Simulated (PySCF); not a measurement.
Species: C3H6O2Si.
SMILES: `C=C[SiH2]C(=O)O`

The calculation used TDDFT CAM-B3LYP/def2-SVPD, vertical, gas phase, core orbitals frozen in the response (PySCF). One conformer (not necessarily the lowest) at the GFN2-xTB geometry, without solvent, vibrations or thermal averaging. Torsions of this conformer, `[CH2:1]=[CH:2][SiH2:3][C:4](=[O:5])[OH:6]`: C1–C2–Si3–C4 175°, C2–Si3–C4–O5 10°, H–O6–C4–Si3 -179°.

Computed states:

| state | E (eV) | f |
| --- | --- | --- |
| S1 | 5.09 | 0.0023 |
| S2 | 6.69 | 0.0056 |
| S3 | 6.84 | 0.207 |
| S4 | 7.21 | 0.0015 |
| S5 | 7.35 | 0.092 |
| S6 | 7.40 | 0.031 |
| S7 | 7.76 | 0.168 |
| S8 | 7.78 | 0.029 |

Broadening: Gaussians 0.3 eV wide at half height, area fixed by f = 4.319×10⁻⁹ ∫ε dν̃. The width is an assumption, not a result. The curve ends short of the highest state used, and states not computed would add to its high-energy end.

(1) What does the envelope look like, and where are its maxima?

(2) On this curve, what absorbance would a 10⁻³ mol/L sample give at 254 nm over a 1 cm path?

(3) Coming from long wavelengths, where does ε first pass 100 L mol⁻¹ cm⁻¹?

Results:

(1) 
(E (eV), ε (L mol⁻¹ cm⁻¹)): (4.64, 0), (4.72, 3), (4.81, 19), (4.90, 70), (4.99, 153), (5.08, 205), (5.16, 174), (5.25, 90), (5.34, 29), (5.43, 5), (5.51, 1), (5.60, 0), (5.69, 0), (5.78, 0), (5.87, 0), (5.95, 0), (6.04, 0), (6.13, 0), (6.22, 1), (6.30, 7), (6.39, 72), (6.48, 502), (6.57, 2419), (6.66, 7639), (6.74, 14464), (6.83, 18882), (6.92, 15150), (7.01, 7677), (7.09, 3834), (7.18, 4640)

Maxima: 244 nm (5.09 eV), ε about 200, made up of S1 (100%); 181 nm (6.83 eV), ε about 19000, made up of S3 (99%) (ε in L mol⁻¹ cm⁻¹; maxima over ε = 5, shares over 10%). At its high-energy end, 7.18 eV, the curve is still rising (ε about 4600, from S3, S5 and S6).

(2) 254 nm is 4.881 eV, where ε is about 56 L mol⁻¹ cm⁻¹, so A = ε c l ≈ 0.056 (Beer–Lambert, with the gas-phase spectrum and the assumed width).

(3) At about 251 nm (4.94 eV), 0.15 eV below S1.

On one thread of an Intel Xeon Platinum 8259CL at 2.50 GHz, no GPU, shared host, this took 37 s wall and 0.75 GiB of memory at its peak.
